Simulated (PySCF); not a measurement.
**Successive ionisation energies of seaborgium**

Calculated with PySCF 2.14, two-component X2C-1e (Gaussian nucleus, no Breit or QED terms), each ion in its own even-tempered basis; GMP2 freezes the deep shells of the larger ions and drops the highest virtual spinors; eV.

```csv
ion,configuration,GHF (screened spin-orbit),GMP2 (screened spin-orbit),NIST,kind
Sg⁷²⁺,[Ar] 3d10 4s2 4p4,5581.0,5582.0,5590 ± 70,theoretical
Sg⁷³⁺,[Ar] 3d10 4s2 4p3,5669.0,5669.9,5680 ± 90,theoretical
Sg⁷⁴⁺,[Ar] 3d10 4s2 4p2,6444.4,6446.0,6460 ± 90,theoretical
Sg⁷⁵⁺,[Ar] 3d10 4s2 4p1,6548.8,6549.3,6570 ± 100,theoretical
Sg⁷⁶⁺,[Ar] 3d10 4s2,6803.3,6806.4,6840 ± 110,theoretical
Sg⁷⁷⁺,[Ar] 3d10 4s1,6903.8,6905.3,6950 ± 120,theoretical
Sg⁷⁸⁺,[Ar] 3d10,10682.1,10683.5,10680 ± 120,theoretical
Sg⁷⁹⁺,[Ar] 3d9,10877.5,10878.9,10870 ± 140,theoretical
Sg⁸⁰⁺,[Ar] 3d8,11083.5,11084.6,11080 ± 150,theoretical
Sg⁸¹⁺,[Ar] 3d7,11303.1,11303.3,11300 ± 160,theoretical
Sg⁸²⁺,[Ar] 3d6,11512.0,11511.8,11510 ± 170,theoretical
Sg⁸³⁺,[Ar] 3d5,11714.7,11714.6,11710 ± 190,theoretical
```

**Question.** Where is the largest relative jump?

**Answer.** From Sg⁷⁷⁺ to Sg⁷⁸⁺: 6905.3 to 10683.5 eV, where the electron removed from [Ar] 3d10 comes from a deeper shell or subshell.
